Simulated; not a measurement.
The numbers below are computed, except where a source is named.
Rn VIII, 79 electrons, occupied as [Xe] 4f14 5d10 6s1.

Code: a radial shooting solver on a logarithmic mesh with Libxc functionals. Model: scalar-relativistic Kohn-Sham, BLYP, spin-polarised, spherical densities, finite nucleus; open shells are filled with parallel spins first (spin-orbit coupling, left out, can overturn this in heavy ions); Fermi nuclear charge, rms radius 5.6915 fm.

Energy parts (hartree):
| part | energy |
|---|---|
| total | -23537.3744 |
| kinetic | 26972.3478 |
| electron-nucleus | -58781.5918 |
| Hartree | 8689.6723 |
| exchange-correlation | -417.8027 |

Orbitals (lengths in bohr, moments of r in powers of bohr; <r^-3> diverges for s and p1/2):
| orbital | occ. | eigenvalue (hartree) | <1/r> | <r> | <r^2> | <r^-3> |
|---|---|---|---|---|---|---|
| 1s up | 1 | -3625.291 | 109.2 | 0.01504 | 0.0003153 | - |
| 1s down | 1 | -3625.289 | 109.2 | 0.01504 | 0.0003153 | - |
| 2s up | 1 | -662.8664 | 25.70 | 0.06326 | 0.004752 | - |
| 2s down | 1 | -662.8653 | 25.70 | 0.06326 | 0.004752 | - |
| 2p up | 3 | -562.8458 | 22.18 | 0.05799 | 0.004118 | 35850 |
| 2p down | 3 | -562.8447 | 22.18 | 0.05799 | 0.004118 | 35850 |
| 3s up | 1 | -164.9881 | 9.515 | 0.1632 | 0.03048 | - |
| 3s down | 1 | -164.9869 | 9.515 | 0.1632 | 0.03048 | - |
| 3p up | 3 | -136.6913 | 8.506 | 0.1660 | 0.03196 | 8471 |
| 3p down | 3 | -136.6900 | 8.506 | 0.1660 | 0.03196 | 8471 |
| 3d up | 5 | -109.5081 | 7.950 | 0.1506 | 0.02651 | 995.4 |
| 3d down | 5 | -109.5070 | 7.950 | 0.1506 | 0.02651 | 995.4 |
| 4s up | 1 | -41.75428 | 4.124 | 0.3567 | 0.1435 | - |
| 4s down | 1 | -41.75230 | 4.124 | 0.3567 | 0.1435 | - |
| 4p up | 3 | -32.48373 | 3.680 | 0.3816 | 0.1653 | 2142 |
| 4p down | 3 | -32.48153 | 3.680 | 0.3816 | 0.1653 | 2142 |
| 4d up | 5 | -22.27912 | 3.319 | 0.3986 | 0.1831 | 225.6 |
| 4d down | 5 | -22.27663 | 3.319 | 0.3986 | 0.1831 | 225.7 |
| 4f up | 7 | -11.15631 | 2.953 | 0.4068 | 0.1958 | 48.06 |
| 4f down | 7 | -11.15365 | 2.953 | 0.4067 | 0.1958 | 48.07 |
| 5s up | 1 | -10.56172 | 1.796 | 0.7671 | 0.6578 | - |
| 5s down | 1 | -10.55669 | 1.796 | 0.7668 | 0.6573 | - |
| 5p up | 3 | -7.83997 | 1.552 | 0.8661 | 0.8423 | 451.4 |
| 5p down | 3 | -7.83290 | 1.553 | 0.8651 | 0.8400 | 452.2 |
| 5d up | 5 | -4.80407 | 1.248 | 1.049 | 1.249 | 36.14 |
| 5d down | 5 | -4.78861 | 1.253 | 1.045 | 1.240 | 36.44 |
| 6s up | 1 | -3.64119 | 0.7922 | 1.650 | 3.017 | - |
| 6s down | 0 | -3.60027 | 0.7914 | 1.653 | 3.032 | - |
| 6p up | 0 | -2.91209 | 0.6791 | 1.906 | 4.027 | 94.26 |
| 6p down | 0 | -2.87634 | 0.6738 | 1.918 | 4.081 | 92.40 |
| 7s up | 0 | -1.85661 | 0.4427 | 2.983 | 9.862 | - |

The highest occupied level is 6s up at -99.082 eV. The spin density at the nucleus is 764.9 e/bohr^3 (1s 2.2, 2s 0.7, 3s 0.3, 4s -0.1, 5s -0.9, 6s 762.7). For comparison, the ionisation energy in NIST's Atomic Spectra Database is 102 eV (theoretical). In exact Kohn-Sham theory the highest level is minus the ionisation energy, but local and semilocal functionals leave it too shallow, through self-interaction and a potential that decays too fast; potentials with the right tail come closer. The density falls to 0.001 e/bohr^3 at r = 2.79 bohr. Summed over all electrons, <r^2> = 28.23 bohr^2, which gives a Langevin (diamagnetic) susceptibility term of -22.4 x 10^-6 cm^3/mol. The electron density at the nucleus is 4.095e+06 e/bohr^3 (large components only).

The run behind this needed 0.32 s (wall time) on one thread (processor not recorded).
